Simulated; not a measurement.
Reactions of CH₄Cl₂GeS (`[CH3][Ge]([SH])([Cl])[Cl]`).

Calculated with an electronic-structure code (gas phase, PBE0-D4/def2-TZVP geometries, no zero-point term in ΔE). CCSD(T)/CBS is the MP2 limit (def2-TZVPP, def2-QZVPP) plus CCSD(T) − MP2 in def2-TZVPP, frozen cores. This one scheme is used for every species. DFT in def2-TZVPP. B3LYP here is the variant with VWN-RPA as its local correlation; programs differ in this. For Ge, Se outer-core shells are correlated without core-valence functions, which leaves a few kJ/mol of doubt a bond. Scalar relativity is left out up to krypton. Each species was taken in one conformer, which may not be the lowest.

| reaction | ωB97M-V (kcal/mol) | B2PLYP (kcal/mol) | B3LYP-D4 (kcal/mol) |
| --- | --- | --- | --- |
| `[CH3][Ge]([SH])([Cl])[Cl]` + `C=CCN[SiH3]` → `[CH3][GeH]([SH])[Cl]` + `C=CCN[SiH2]Cl` | -9.6 | -9.0 | -8.5 |
| `[CH3][Ge]([SH])([Cl])[Cl]` + `CC(C)BCl` → `[SH][Ge]([Cl])([Cl])[Cl]` + `CBC(C)C` | 8.6 | 9.0 | 8.0 |
| `[CH3][Ge]([SH])([Cl])[Cl]` + `CC(F)S` → `CSC(C)F` + `[SH][GeH]([Cl])[Cl]` | 12.9 | 13.1 | 12.7 |
| `[CH3][Ge]([SH])([Cl])[Cl]` + `FC(Cl)=[Se]` → `[CH3][Ge]([Cl])([Cl])[Cl]` + `FC(S)=[Se]` | -14.5 | -14.9 | -14.8 |
| `[CH3][Ge]([SH])([Cl])[Cl]` + SiH₄ → `[CH3][Ge]([SiH3])([Cl])[Cl]` + H₂S | 7.7 | 7.9 | 7.1 |
| `[CH3][Ge]([SH])([Cl])[Cl]` + `FBS` → `[SH][Ge]([SH])([Cl])[Cl]` + `CBF` | 5.5 | 6.0 | 5.0 |
| `[CH3][Ge]([SH])([Cl])[Cl]` + `C[O][Al]([F])[SH]` → `C[O][Ge]([SH])([Cl])[Cl]` + `[CH3][Al]([F])[SH]` | 20.8 | 21.9 | 21.5 |
| `[CH3][Ge]([SH])([Cl])[Cl]` + `FCNCF` → `[F][Ge]([SH])([Cl])[Cl]` + `CCNCF` | -15.8 | -16.4 | -15.3 |
| `[CH3][Ge]([SH])([Cl])[Cl]` + `OCO[SiH3]` → `[CH3][GeH]([Cl])[Cl]` + `OCO[SiH2]S` | -7.4 | -6.1 | -5.9 |
| `[CH3][Ge]([SH])([Cl])[Cl]` + `O[SiH](O)S` → `CS[SiH](O)O` + `[SH][GeH]([Cl])[Cl]` | 14.6 | 14.6 | 14.1 |

Problem. Give the CCSD(T)/CBS values in the same order. (Best estimate.)

Solution. The calculation gave: -9.6, 10.0, 13.5, -14.0, 7.1, 6.3, 21.6, -16.5, -7.0, 15.1 kcal/mol.

Largest T1 diagnostic: 0.016, for `FC(S)=[Se]`.

Wall-clock times of runs on species here (3 to 16 atoms): PBE0-D4/def2-TZVPP single point (30 runs), 0.25 to 17 s each on 2 to 4 threads, plus one NVIDIA H100 GPU for 2 of the runs; PBE0-D4/def2-TZVP vibrational analysis (23 runs), 2.9 s to 4.8 min each on 2 to 4 threads, plus one NVIDIA H100 GPU for 4 of the runs. They ran on various AMD EPYC, Arm Neoverse and Intel Xeon processors (where recorded). Some hosts and some GPUs were shared with other jobs. The program was a development build.
